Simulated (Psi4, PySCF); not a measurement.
Here is a job for PySCF.
```python
from pyscf import gto, scf, mp

mol = gto.M(
    atom='''
O    -0.12196456   -0.11943116    1.32799784
C    -0.00798184   -0.01099008    0.06880575
C     0.07373480    1.28361169   -0.60229975
C     0.04849087   -1.25339967   -0.69585394
H    -0.32280816    2.10426178   -0.00494255
H     0.33273813   -2.09663446   -0.06823236
H    -0.40234208    1.26246429   -1.58195675
H     1.13051027    1.50223461   -0.79778580
H     0.69259699   -1.16845430   -1.56935464
H    -0.95587967   -1.46687807   -1.07995797
H    -0.18456204    0.70312382    1.85433503
''',
    basis='6-31g*',
    charge=1,
    verbose=3,
)

mf = scf.RHF(mol)
mf.kernel()

pt = mp.MP2(mf, frozen=4)
pt.kernel()
print('E(MP2) = %.10f' % pt.e_tot)
```

Give the equivalent Psi4 input.

Several could match; the one computed here: 
```
memory 2 GB

molecule {
1 1
  O    -0.12196456   -0.11943116    1.32799784
  C    -0.00798184   -0.01099008    0.06880575
  C     0.07373480    1.28361169   -0.60229975
  C     0.04849087   -1.25339967   -0.69585394
  H    -0.32280816    2.10426178   -0.00494255
  H     0.33273813   -2.09663446   -0.06823236
  H    -0.40234208    1.26246429   -1.58195675
  H     1.13051027    1.50223461   -0.79778580
  H     0.69259699   -1.16845430   -1.56935464
  H    -0.95587967   -1.46687807   -1.07995797
  H    -0.18456204    0.70312382    1.85433503
}

set basis 6-31g*
set freeze_core true
set mp2_type conv
set scf_type pk
set puream true
set d_convergence 1e-8

energy('mp2')
print_variables()
```

Both were run: PySCF gave -192.828912 Eh and Psi4 -192.828912 Eh, 0.000 mEh apart.
